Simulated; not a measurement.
`CO[Si](O)(O)O[SiH3]` → `CO[Si](O)(O)O` + `[SiH2]`  (silylene loss)

Computed with an electronic-structure code on PBE0-D4/def2-TZVP structures; ΔE is electronic, products minus reactants. CCSD(T)/CBS is the MP2 limit (def2-TZVPP, def2-QZVPP) plus CCSD(T) − MP2 in def2-TZVPP, frozen cores. This one scheme is used for every species. DFT in def2-TZVPP. B3LYP here is the variant with VWN-RPA as its local correlation; programs differ in this. One conformer a species, not always the lowest.

Task: Is it downhill or uphill in electronic energy at CCSD(T)/CBS, and by how much? (An estimate is asked.)

Result: the program gave: Uphill: ΔE = +347.3 kJ/mol.

Task: What do these levels give: r2SCAN, B3LYP, CCSD(T)/def2-TZVPP, MP2/def2-QZVPP, MP2/CBS(def2), CCSD/CBS(def2)? (Estimate.)

Result: the program gave: r2SCAN 361.5, B3LYP 332.0, CCSD(T)/def2-TZVPP 341.1, MP2/def2-QZVPP 366.0, MP2/CBS(def2) 367.6, CCSD/CBS(def2) 345.8 kJ/mol.

Largest T1 diagnostic among the species: 0.014.

From PBE to PBE0 (25 % exact exchange), in def2-TZVPP and without D4, ΔE moves by +15.2 kJ/mol. The D4 term adds +14.2 kJ/mol with B3LYP and +8.2 kJ/mol with PBE0; it sums over pairs of atoms, weighted by their polarisabilities, and B3LYP, whose exchange is more repulsive, gets the larger term.

Wall-clock times of runs on species here (3 to 12 atoms): CCSD(T)/def2-QZVPP single point, 2.1 s on 2 threads; PBE0-D4/def2-TZVP vibrational analysis (2 runs), 0.9 s to 3.2 min each on 2 to 4 threads. The processor was Arm Neoverse V2 (where recorded). Some hosts were shared, and the program was a development build.
